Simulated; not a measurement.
Species: Rn LIII. Configuration: [Ar] 3d10 4s2 4p4.

Calculated with a radial shooting solver on a logarithmic mesh with Libxc functionals: Dirac Kohn-Sham, exchange-only PBE, spin-unpolarised, spherical densities, finite nucleus; open shells fill j = l - 1/2 first; Fermi nuclear charge, rms radius 5.6915 fm.

Energy parts (hartree):
| part | energy |
|---|---|
| total | -21574.8507 |
| kinetic | 25922.6530 |
| electron-nucleus | -51187.8679 |
| Hartree | 4000.0889 |
| exchange | -309.7248 |

Orbitals (lengths in bohr, moments of r in powers of bohr; r(90%) holds 90 % of the orbital's charge):
orbital  occ.  eigenvalue (hartree)  r(90%)
1s1/2       2             -3718.887  0.0277
2s1/2       2             -761.1560  0.0983
2p1/2       2             -736.9336  0.0856
2p3/2       4             -635.6007  0.0980
3s1/2       2             -260.2401   0.235
3p1/2       2             -249.4916   0.227
3p3/2       4             -225.7168   0.249
3d3/2       4             -208.6649   0.223
3d5/2       6             -203.6176   0.229
4s1/2       2             -124.7709   0.453
4p1/2       2             -120.0425   0.451
4p3/2       2             -112.0488   0.482

The highest occupied level is 4p3/2 at -3049.0 eV. For comparison, the ionisation energy in NIST's Atomic Spectra Database is 3082 eV (theoretical). In exact Kohn-Sham theory the highest level is minus the ionisation energy, but local and semilocal functionals leave it too shallow, through self-interaction and a potential that decays too fast; potentials with the right tail come closer. The density falls to 0.001 e/bohr^3 at r = 0.84 bohr.

Beside tabulated values, note that spin-unpolarised runs miss the spin-polarisation part of the exchange energy of open shells.

Cost: the run behind this took 0.07 s on one thread (processor not recorded).
